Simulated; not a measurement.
Bk22+, configuration [Xe] 4f14 5d7.

Calculated with a radial shooting solver on a logarithmic mesh with Libxc functionals: Dirac Kohn-Sham, exchange-only PBE, spin-unpolarised, spherical densities, finite nucleus; open shells fill j = l - 1/2 first; Fermi nuclear charge, rms radius 5.82 fm (estimated from 0.836 A^(1/3) + 0.57 fm).

Energy parts (eV):
| part | energy |
|---|---|
| total | -871467.59 |
| kinetic | 1100111.44 |
| electron-nucleus | -2240714.09 |
| Hartree | 282829.42 |
| exchange | -13694.36 |

Orbitals (lengths in bohr, moments of r in powers of bohr; r(90%) holds 90 % of the orbital's charge):
\begin{tabular}{lrrr}
orbital & occ. & eigenvalue (eV) & r(90%) \\ \hline
1s1/2 & 2 & -132215.7 & 0.0235 \\
2s1/2 & 2 & -25619.29 & 0.0827 \\
2p1/2 & 2 & -24799.97 & 0.0712 \\
2p3/2 & 4 & -19803.58 & 0.0857 \\
3s1/2 & 2 & -6954.602 & 0.201 \\
3p1/2 & 2 & -6573.647 & 0.193 \\
3p3/2 & 4 & -5405.497 & 0.220 \\
3d3/2 & 4 & -4801.512 & 0.196 \\
3d5/2 & 6 & -4571.876 & 0.203 \\
4s1/2 & 2 & -2191.838 & 0.420 \\
4p1/2 & 2 & -2015.813 & 0.421 \\
4p3/2 & 4 & -1701.000 & 0.472 \\
4d3/2 & 4 & -1421.158 & 0.475 \\
4d5/2 & 6 & -1364.095 & 0.490 \\
4f5/2 & 6 & -996.2266 & 0.485 \\
4f7/2 & 8 & -980.5369 & 0.492 \\
5s1/2 & 2 & -860.5713 & 0.821 \\
5p1/2 & 2 & -787.0805 & 0.847 \\
5p3/2 & 4 & -699.7502 & 0.935 \\
5d3/2 & 4 & -587.4426 & 1.00 \\
5d5/2 & 3 & -572.6732 & 1.03 \\
\end{tabular}

The highest occupied level is 5d5/2 at -572.67 eV. The density falls to 0.001 e/bohr^3 at r = 1.68 bohr. The electron density at the nucleus is 9.45e+06 e/bohr^3. For comparison, the ionisation energy in NIST's Atomic Spectra Database is 590 eV (theoretical). In exact Kohn-Sham theory the highest level is minus the ionisation energy, but local and semilocal functionals leave it too shallow, through self-interaction and a potential that decays too fast; potentials with the right tail come closer. Summed over all electrons, <r^2> = 11.71 bohr^2, which gives a Langevin (diamagnetic) susceptibility term of -9.27 x 10^-6 cm^3/mol.

Beside tabulated values, note that spin-unpolarised runs miss the spin-polarisation part of the exchange energy of open shells.

The run behind this took 0.16 s on one thread (processor not recorded).
